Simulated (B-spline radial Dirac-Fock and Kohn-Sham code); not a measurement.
Core and valence levels of Pa⁺

System: Pa⁺, [Rn] 5f2 7s2; nuclear rms radius 5.6995 fm (A = 231).

Input of the calculation (task.json; shells as n, l, electrons):

```json
{"items": [{
  "Z": 91,
  "q": 1,
  "cfg": [[1, 0, 2], [2, 0, 2], [2, 1, 6], [3, 0, 2], [3, 1, 6], [3, 2, 10], [4, 0, 2], [4, 1, 6], [4, 2, 10], [4, 3, 14], [5, 0, 2], [5, 1, 6], [5, 2, 10], [5, 3, 2], [6, 0, 2], [6, 1, 6], [7, 0, 2]],
  "A": 231,
  "rrms": 5.6995,
  "do": ["binding"]
}]}
```

Command: `python xray_run.py task.json out`

These are calculated numbers from a B-spline atomic structure program; the model is Dirac-Fock energy differences between relaxed states, corrected for Breit and QED terms. Correlation energy is missing from these numbers. Energies are counted from the vacuum level.

All terms are in eV, carry their sign (relaxation lowers the binding energy) and add up to the binding energy; ⟨r⟩ is the mean radius of the orbital in the initial state.

| subshell | −ε (Koopmans) | relaxation | Gaunt | retardation | self-energy | vacuum polarisation | binding energy | ⟨r⟩ (bohr) |
| --- | --- | --- | --- | --- | --- | --- | --- | --- |
| K | 113418.8 | -104.03 | -511.18 | 49.28 | -326.47 | 80.27 | 112606.7 | 0.014 |
| L1 | 21287.1 | -62.47 | -61.62 | 4.75 | -52.91 | 12.51 | 21127.3 | 0.057 |
| L2 | 20491.6 | -68.22 | -104.19 | 10.07 | -4.30 | 1.39 | 20326.3 | 0.047 |
| L3 | 16861.9 | -62.35 | -66.42 | 15.71 | -4.79 | -0.38 | 16743.7 | 0.057 |
| M1 | 5441.5 | -35.49 | -12.02 | 0.91 | -12.41 | 2.91 | 5385.4 | 0.149 |
| M2 | 5081.1 | -37.06 | -20.47 | 1.62 | -1.30 | 0.35 | 5024.2 | 0.141 |
| M3 | 4238.4 | -33.83 | -12.55 | 3.14 | -1.24 | -0.12 | 4193.8 | 0.159 |
| M4 | 3668.5 | -37.50 | -9.08 | 0.87 | 0.83 | -0.14 | 3623.5 | 0.137 |
| M5 | 3497.9 | -36.43 | -6.32 | 0.96 | 0.39 | -0.13 | 3456.4 | 0.143 |
| N1 | 1426.5 | -16.55 | -2.66 | 0.20 | -3.26 | 0.77 | 1405.0 | 0.326 |
| N2 | 1263.5 | -16.70 | -4.67 | 0.35 | -0.26 | 0.08 | 1242.3 | 0.324 |
| N3 | 1042.3 | -15.00 | -2.55 | 0.74 | -0.25 | -0.04 | 1025.2 | 0.359 |
| N4 | 781.1 | -15.25 | -1.39 | 0.11 | 0.26 | -0.05 | 764.8 | 0.357 |
| N5 | 740.0 | -14.74 | -0.74 | 0.13 | 0.16 | -0.04 | 724.8 | 0.367 |
| N6 | 395.9 | -15.47 | 0.19 | -0.10 | 0.23 | -0.04 | 380.7 | 0.359 |
| N7 | 385.5 | -15.20 | 0.48 | -0.10 | 0.19 | -0.03 | 370.8 | 0.364 |
| O1 | 333.7 | -6.80 | -0.51 | 0.03 | -0.76 | 0.18 | 325.9 | 0.687 |
| O2 | 268.6 | -6.54 | -0.91 | 0.05 | -0.02 | 0.01 | 261.2 | 0.716 |
| O3 | 217.4 | -5.75 | -0.42 | 0.15 | -0.02 | -0.02 | 211.3 | 0.792 |
| O4 | 118.7 | -5.02 | -0.10 | 0.00 | 0.09 | -0.02 | 113.6 | 0.893 |
| O5 | 110.9 | -4.79 | 0.02 | 0.00 | 0.07 | -0.02 | 106.2 | 0.921 |
| O6,7 | 14.90 | -2.22 | 0.13 | -0.02 | 0.05 | -0.01 | 12.82 | 1.519 |
| P1 | 63.10 | -1.80 | -0.08 | 0.00 | -0.14 | 0.03 | 61.12 | 1.530 |
| P2 | 42.06 | -1.64 | -0.13 | 0.01 | 0.01 | 0.00 | 40.30 | 1.699 |
| P3 | 32.97 | -1.26 | -0.05 | 0.02 | 0.01 | -0.01 | 31.68 | 1.921 |
| Q1 | 11.17 | -0.15 | -0.01 | 0.00 | -0.02 | 0.00 | 11.00 | 3.942 |

For the deepest level, K (1s), the Breit terms make up -0.410 % of the binding energy, QED -0.219 % and orbital relaxation -0.092 %.

Spin-orbit splittings: 2p 3582.6 eV, 3p 830.4 eV, 3d 167.1 eV, 4p 217.1 eV, 4d 40.03 eV, 4f 9.94 eV, 5p 49.89 eV, 5d 7.41 eV.
